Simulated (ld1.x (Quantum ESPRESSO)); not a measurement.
**Scattering properties, ultrasoft potential for thorium (Th)**

* Element: Th
* Generator: ld1.x (Quantum ESPRESSO) 7.5
* Type: ultrasoft
* Functional: LDA (PZ)
* Relativity: scalar-relativistic
* Frozen core: [Xe] 4f14 5d10
* Valence charge: 12
* Reference configuration: 5f0 6s2 6p6 6d2 7s1.5 7p0.5
* Partial waves: 6s (bound): rcut 2.65, rcutus 3.15 bohr; 7s (bound): rcut 2.65, rcutus 3.15 bohr; 6p (bound): rcut 3.05, rcutus 3.40 bohr; 7p (bound): rcut 3.05, rcutus 3.40 bohr; 6d (bound): rcut 2.40, rcutus 3.15 bohr; 6d channel at 0.35 Ry: rcut 2.40, rcutus 3.15 bohr; 5f (bound, empty): rcut 1.95, rcutus 2.30 bohr; 5f channel at 0.25 Ry: rcut 1.95, rcutus 2.30 bohr
* Local potential: all-electron potential smoothed inside 1.95 bohr (lloc = -1)
* Core correction: Bessel-smoothed model core, default radius (core density twice the valence density)
* Augmentation charge: PSQ, inside the norm-conserving radii

The phase is arctan(r·u′/u) with u = r·R(r), unwrapped; energies in Ry, scanned from -5 to 5 Ry. A pole is an energy at which the radial function vanishes at the test radius. The pseudo phase is shifted by a multiple of π to meet the all-electron one at the reference energy, and phase errors are pseudo minus all-electron; the curves can meet again beyond the range given. Levels narrower than the energy grid can be missing from the lists of poles.

**Question.** For each channel, where are the poles, and over which energies does the pseudopotential scatter like the atom?

**Answer.**

```
channel  radius (bohr)  reference energy (Ry)  poles, all-electron       poles, pseudo  unbroken range about the reference energy with phases within 0.05 rad  phase error 1 Ry above the reference energy (rad)
      s           3.69                  -0.37          -3.43, 0.89  -3.43, -1.84, 1.14                                                            -1.6 to 1.4                                             +0.027
      p           3.69                  -0.12          -1.71, 2.06  -1.69, -1.48, 1.19                                                            -1.1 to 0.1                                             -0.177
      d           3.69                  -0.28           0.17, 3.95          0.17, 3.60                                                              below 1.7                                             -0.000
      f           3.69                  -0.34          -0.29, 2.41         -0.29, 2.42                                                              below 4.0                                             +0.000
```

Note: ghost state, extra bound levels that the all-electron valence spectrum of the same l lacks: s at -25.3 eV (p not tested). A true bound ghost makes a file unfit for plane-wave use. Its overlap operator is not positive definite in a basis up to 400 Ry (lowest eigenvalue p -0.29), so the file is unfit for use: the generalised eigenproblem breaks down once the basis is large enough, and its test numbers describe a broken file.

Phases in the p channel:

```tsv
E (Ry)	all-electron	pseudo
-5.00	1.441	4.585
-4.48	1.432	4.577
-3.96	1.421	4.568
-3.44	1.407	4.556
-2.92	1.386	4.539
-2.40	1.347	4.511
-1.88	0.913	4.213
-1.36	-1.761	-1.921
-0.84	-1.861	-1.889
-0.32	-2.040	-2.045
0.20	-2.819	-2.915
0.72	-4.260	-4.459
1.24	-4.564	-4.728
1.76	-4.672	-4.873
2.28	-4.737	-5.084
2.80	-4.794	-5.848
3.32	-4.864	-7.240
3.84	-4.996	-7.572
4.36	-5.543	-7.686
4.88	-7.299	-7.745
```

Timing: the run behind this took 3.2 s on one thread (processor not recorded).
